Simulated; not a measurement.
The mean radii <r> (bohr) of the occupied orbitals of an atom or ion are listed with their occupations. All-electron calculation, Dirac Kohn-Sham, PBE, spin-unpolarised, spherical densities, finite nucleus; Fermi nuclear charge, rms radius of each element as measured or else 0.836 A^(1/3) + 0.57 fm. Program: a radial shooting solver on a logarithmic mesh with Libxc functionals.

orbital  occ.      <r>
1s1/2       2  0.01411
2s1/2       2  0.05847
2p1/2       2  0.04746
2p3/2       4  0.05741
3s1/2       2   0.1521
3p1/2       2   0.1430
3p3/2       4   0.1610
3d3/2       4   0.1390
3d5/2       6   0.1443
4s1/2       2   0.3316
4p1/2       2   0.3303
4p3/2       4   0.3663
4d3/2       4   0.3643
4d5/2       6   0.3752
4f5/2       6   0.3676
4f7/2       8   0.3731
5s1/2       2   0.6984
5p1/2       2   0.7287
5p3/2       4   0.8075
5d3/2       4   0.9126
5d5/2       6   0.9407
6s1/2       2    1.531
6p1/2       2    1.707
6p3/2       3    1.927
7s1/2       2    3.975
6d3/2       3    2.935

Name the element and its charge. Open shells, if any, fill j = l - 1/2 first.

Answer. Z = 90, thorium, charge 0: Th in [Hg] 6p5 6d3 7s2. The 1s radius gives Z: for a bare nucleus <r> = (2 gamma + 1)/(2Z) with gamma = sqrt(1 - (Z/c)^2), 0.01393 bohr for Z = 90, and screening makes it slightly larger (0.01411 here). The occupations add up to 90, and the charge is Z minus that.

The run behind this took 0.27 s of wall time on one thread (processor not recorded).
